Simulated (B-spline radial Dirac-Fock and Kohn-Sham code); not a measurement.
**Energy-loss ionisation edge P3 of Bh**

System: atomic bohrium, configuration [Rn] 5f14 6d5 7s2 (predicted ground configuration). Model: the first Born approximation with generalised oscillator strengths from a Dirac-Hartree-Slater potential (longitudinal and transverse terms; continuum final states only, so no white lines or fine structure). Program: a radial atomic solver. The edge is taken at 42.37 eV (orbital energy of the model).

Generalised oscillator strength df/dE of the whole subshell in 10⁻³ per eV, against momentum transfer:

```csv
q (1/a₀),10 eV above,30 eV above,40 eV above,300 eV above
0.0400,36.7,13.1,8.62,0.545
0.0527,36.8,13.2,8.66,0.545
0.0695,36.9,13.3,8.72,0.545
0.0916,37.2,13.4,8.83,0.545
0.121,37.6,13.7,9.01,0.546
0.159,38.3,14.2,9.33,0.547
0.210,39.4,15.0,9.90,0.548
0.277,41.4,16.5,10.9,0.550
0.365,44.4,18.9,12.5,0.554
0.481,48.8,23.0,15.4,0.562
0.634,54.2,29.5,20.3,0.575
0.836,58.5,38.7,28.1,0.601
1.10,55.9,48.2,38.6,0.652
1.45,40.7,49.7,46.2,0.771
1.91,18.4,33.0,37.8,1.09
2.52,5.44,11.9,16.2,2.13
3.33,1.98,3.87,5.34,5.93
4.39,0.273,0.636,0.986,12.3
5.78,0.00993,0.0189,0.0328,6.03
7.62,0.00672,0.0159,0.0197,0.309
10.0,0.00272,0.00552,0.00659,0.0449
13.2,0.000173,0.000529,0.000686,0.0126
17.5,4.68e-05,7.66e-05,8.86e-05,0.00107
23.0,1.85e-05,3.09e-05,3.58e-05,0.000257
30.3,2.23e-06,6.65e-06,8.16e-06,4.97e-05
40.0,6.07e-07,1.31e-06,1.56e-06,7.26e-06
```

As q goes to zero the values tend to the optical oscillator strength. At 300 eV above the edge the largest value on this grid is at q = 4.39 per a₀; a free electron at rest would take up the loss of 342 eV at q = 5.02 per a₀, where the Bethe ridge forms once the loss is well above the edge energy.

Values without a named source are computed, but for edge energies of neutral atoms, which are taken from tables.
